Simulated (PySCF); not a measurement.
Start geometry of `CCC[AsH]CCC` from GFN2-xTB (Å):
```
atom  x, y, z in Å
C1    -3.6630   -0.2875    0.1245
C2    -2.2173   -0.1946    0.5981
C3    -1.4614    0.9349   -0.0908
As4    0.4035    1.0738    0.5779
C5     1.1384   -0.4787   -0.4271
C6     2.6212   -0.3497   -0.7577
C7     3.4730   -0.1846    0.4937
H8    -3.7015   -0.4632   -0.9491
H9    -4.1935    0.6389    0.3369
H10   -4.1815   -1.1030    0.6246
H11   -2.2008   -0.0331    1.6817
H12   -1.7115   -1.1453    0.3998
H13   -1.4567    0.7772   -1.1729
H14   -1.9710    1.8840    0.1010
H15    0.8021    2.0784   -0.4799
H16    0.9816   -1.3760    0.1812
H17    0.5657   -0.6078   -1.3509
H18    2.7713    0.5154   -1.4109
H19    2.9492   -1.2384   -1.3064
H20    4.5304   -0.1502    0.2409
H21    3.3057   -1.0144    1.1782
H22    3.2055    0.7432    1.0055
```

What comes out of this run: PBE0-D3(BJ)/def2-SVP geometry optimisation, gas phase in PySCF 2.14.0?

```
atom  x, y, z in Å
C1    -3.6028   -0.3438    0.0196
C2    -2.1544   -0.2048    0.4655
C3    -1.4195    0.9272   -0.2399
As4    0.4335    1.1466    0.4182
C5     1.2201   -0.4230   -0.5095
C6     2.7206   -0.3131   -0.7533
C7     3.5542   -0.1912    0.5141
H8    -3.6698   -0.5422   -1.0621
H9    -4.1713    0.5783    0.2204
H10   -4.1099   -1.1693    0.5423
H11   -2.1158   -0.0423    1.5569
H12   -1.6252   -1.1573    0.2875
H13   -1.4055    0.7662   -1.3303
H14   -1.9348    1.8858   -0.0617
H15    0.8460    2.1410   -0.6672
H16    1.0038   -1.3009    0.1223
H17    0.6810   -0.5664   -1.4592
H18    2.9209    0.5487   -1.4138
H19    3.0496   -1.2029   -1.3180
H20    4.6297   -0.1573    0.2843
H21    3.3824   -1.0473    1.1864
H22    3.3067    0.7208    1.0806
```

The energy falls by 0.057 eV over 4 energy and gradient evaluations, the largest force component goes from 0.0129 to 4.5e-04 Eh/bohr, and the atoms move by 0.069 Å rms after alignment. The bond that changes most is As4–H15 (ends: arsenic bonded to 2 C and H; hydrogen on arsenic), which lengthens by 0.016 Å. Bonds longer at the end by more than 0.005 Å: 15 of 21; shorter: 1. Among the angles that change most is C5–C6–C7, from 112.0° to 114.3°. Rotational constants go from 3850, 776.8, 701.1 to 3757, 768.8, 694.7 MHz. The orientation of the end geometry is arbitrary; only internal coordinates are fixed.

The run used 191 basis functions and 27 SCF cycles in all. Rough CPU time on one thread of a shared machine: about 2.8 min.

Stationary, but not proved a minimum. One conformer, not necessarily the lowest.

The PBE0-D3(BJ)/def2-SVP geometry optimisation behind this (22 atoms in its input) needed 2.8 min (wall time) on one thread (processor not recorded).
